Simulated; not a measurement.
Reactions of FH$_{3}$OSiTe, SMILES `O[SiH](F)[TeH]`.

Computed with an electronic-structure code on PBE0-D4/def2-TZVP structures; ΔE is electronic, products minus reactants. CCSD(T)/CBS adds triple-zeta CCSD(T) − MP2 to the extrapolated MP2 energy (def2 sets, frozen cores). DFT in def2-TZVPP. def2 core potentials past Kr. For Ge, I, Te outer-core shells are correlated without core-valence functions, which leaves a few kJ/mol of doubt a bond. Scalar relativity is left out up to krypton. Each species was taken in one conformer, which may not be the lowest.

| reaction | CCSD(T)/CBS(def2) (kJ/mol) |
| --- | --- |
| `O[SiH](F)[TeH]` + `[SiH3][SiH2]CCl` → `ClC[SiH2][TeH]` + `O[SiH](F)[SiH3]` | 3 |
| `O[SiH](F)[TeH]` + `CN[SiH2]Cl` → `CN([SiH2]Cl)[SiH](O)F` + H₂Te | -17 |
| `O[SiH](F)[TeH]` + `C=[CH][GeH3]` → `C=[C]([GeH3])[TeH]` + `O[SiH2]F` | 79 |
| `O[SiH](F)[TeH]` + `[OH][GeH2][SiH3]` → `O[SiH](F)[SiH3]` + `[OH][GeH2][TeH]` | ? |
| `O[SiH](F)[TeH]` + `C=C=CCC` → `O[SiH2][TeH]` + `C=C=C(F)CC` | 235 |
| `O[SiH](F)[TeH]` + `[CH3][Al]([CH3])[F]` → `[CH3][Al]([CH3])[TeH]` + `O[SiH](F)F` | ? |
| `O[SiH](F)[TeH]` + `C[Te][GeH3]` → `C[Te][SiH](O)F` + `[GeH3][TeH]` | 3 |
| `O[SiH](F)[TeH]` + `CCBN[SiH3]` → `C[Si](O)(F)[TeH]` + `CBN[SiH3]` | ? |
| `O[SiH](F)[TeH]` + HI → `O[SiH](F)I` + H₂Te | -31 |
| `O[SiH](F)[TeH]` + `I[SiH2]C1=NC1` → `O[SiH](F)[SiH2]I` + `[TeH]C1=NC1` | 90 |

Task: Fill in the missing values. (An estimate is asked.)

Result: Computed: `O[SiH](F)[TeH]` + `[OH][GeH2][SiH3]` → `O[SiH](F)[SiH3]` + `[OH][GeH2][TeH]`: +9.3 kJ/mol; `O[SiH](F)[TeH]` + `[CH3][Al]([CH3])[F]` → `[CH3][Al]([CH3])[TeH]` + `O[SiH](F)F`: -40.5 kJ/mol; `O[SiH](F)[TeH]` + `CCBN[SiH3]` → `C[Si](O)(F)[TeH]` + `CBN[SiH3]`: -66.9 kJ/mol.

Largest T1 diagnostic: 0.013, for `O[SiH](F)[SiH3]`.

Wall times of runs on species here (2 to 15 atoms): PBE0-D4/def2-TZVPP single point (29 runs), 0.25 to 6.5 s each on 2 to 4 threads, plus one NVIDIA H100 GPU for one of the runs; CCSD(T)/def2-TZVPP single point (29 runs), 0.75 s to 7.4 min each on 2 to 4 threads, plus one NVIDIA H100 GPU for one of the runs. They ran on various AMD EPYC, Arm Neoverse and Intel Xeon processors (where recorded). Some hosts and some GPUs were shared with other jobs. The program was a development build.
